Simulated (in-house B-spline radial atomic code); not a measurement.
Radial electron density of No⁶⁺, [Rn] 5f10. Method: scalar-relativistic (X2C) B97-1, spin-polarised, spherical fractional occupations, exact exchange averaged over the configuration, Fermi nucleus of rms radius 5.89892 fm. Calculated with an all-electron radial atomic-structure program (B-spline basis).

One-electron X2C: radii and densities carry no picture-change correction, so inner-shell <1/r> comes out high (for 1s by about 2 % at Z = 33, 5 % at 54, 10 % at 75, 30 % at 118) and <r> low.

Columns: r (bohr), 4πr²n(r) (electrons per bohr), bar.

```
0.000196    12.53 ###
0.000243    16.08 ###
0.000302    20.47 ####
0.000374    25.73 #####
0.000464    32.17 #######
0.000575    39.87 ########
0.000713    49.09 ##########
0.000885       60 #############
  0.0011    72.72 ###############
 0.00136    86.77 ##################
 0.00169    102.6 ######################
 0.00209    118.9 #########################
  0.0026    135.5 #############################
 0.00322    150.4 ################################
 0.00399    162.1 ##################################
 0.00495    168.7 ####################################
 0.00614    168.5 ####################################
 0.00761    161.4 ##################################
 0.00944    149.1 ################################
  0.0117    136.8 #############################
  0.0145    131.7 ############################
   0.018    140.3 ##############################
  0.0223    163.4 ###################################
  0.0277    191.9 #########################################
  0.0343    207.5 ############################################
  0.0426    198.1 ##########################################
  0.0528    173.1 #####################################
  0.0655    162.2 ##################################
  0.0812    181.8 #######################################
   0.101    202.9 ###########################################
   0.125    183.5 #######################################
   0.155    141.4 ##############################
   0.192    133.6 ############################
   0.238    152.1 ################################
   0.296    134.2 ############################
   0.367    84.25 ##################
   0.455    57.32 ############
   0.564    55.26 ############
   0.699    47.53 ##########
   0.867    32.94 #######
    1.08    21.62 #####
    1.33    13.61 ###
    1.65    6.464 #
    2.05    1.988 
    2.54   0.3654 
    3.15   0.0344 
    3.91  0.00139 
    4.85 2.108e-05
```

On this grid the curve has 4 maxima, near 0.00495, 0.0343, 0.101, 0.238 bohr.

The 6p up radial function P(r) = rR(r), positive near the nucleus:

| r (bohr) | P |
| --- | --- |
| 0.000243 | 0.001027 |
| 0.000374 | 0.001778 |
| 0.000575 | 0.003065 |
| 0.000885 | 0.005341 |
| 0.00136 | 0.009403 |
| 0.00209 | 0.01671 |
| 0.00322 | 0.02987 |
| 0.00495 | 0.05261 |
| 0.00761 | 0.08968 |
| 0.0117 | 0.1427 |
| 0.018 | 0.1991 |
| 0.0277 | 0.2118 |
| 0.0426 | 0.0991 |
| 0.0655 | -0.1524 |
| 0.101 | -0.2779 |
| 0.155 | 0.07418 |
| 0.238 | 0.3888 |
| 0.367 | -0.2039 |
| 0.564 | -0.5083 |
| 0.867 | 0.4943 |
| 1.33 | 1.027 |
| 2.05 | 0.4868 |
| 3.15 | 0.06682 |
| 4.85 | 0.001615 |

The calculation behind this needed 1.3 s of wall time on one thread (processor not recorded).
